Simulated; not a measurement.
Results of a calculation; reference values are marked as such.
Species: Cd2+. Configuration: [Kr] 4d10. Code: a radial shooting solver on a logarithmic mesh with Libxc functionals. Model: scalar-relativistic Kohn-Sham, exchange-only r2SCAN, spin-polarised, spherical densities, finite nucleus; meta-GGA in the generalised Kohn-Sham scheme; Fermi nuclear charge, rms radius 4.6087 fm.

Unscreened Slater integrals over Kohn-Sham orbitals (cm^-1). They are taken over the spin-up orbitals.

integral    value
F0(4d,4d)  159720
F2(4d,4d)   79344
F4(4d,4d)   51808
F0(4d,4p)  178520
F2(4d,4p)   88169
G1(4d,4p)  111160
G3(4d,4p)   67958
F0(4d,4s)  184070
G2(4d,4s)   82177
F0(4d,3d)  217130
F2(4d,3d)   42116
F4(4d,3d)   18483
G0(4d,3d)   13099
G2(4d,3d)   15188
G4(4d,3d)   11559
F0(4p,4p)  205110
F2(4p,4p)  107700
F0(4p,4s)  213540
G1(4p,4s)  145200
F0(4p,3d)  265830
F2(4p,3d)   62632
G1(4p,3d)   19622
G3(4p,3d)   19172
F0(4s,4s)  223230
F0(4s,3d)  284690
G2(4s,3d)   22662
F0(3d,3d)  596010
F2(3d,3d)  297340
F4(3d,3d)  189800

Time and hardware: the run behind this needed 0.21 s on one thread of Arm Neoverse N1. The host was shared with other jobs, which can slow a run.
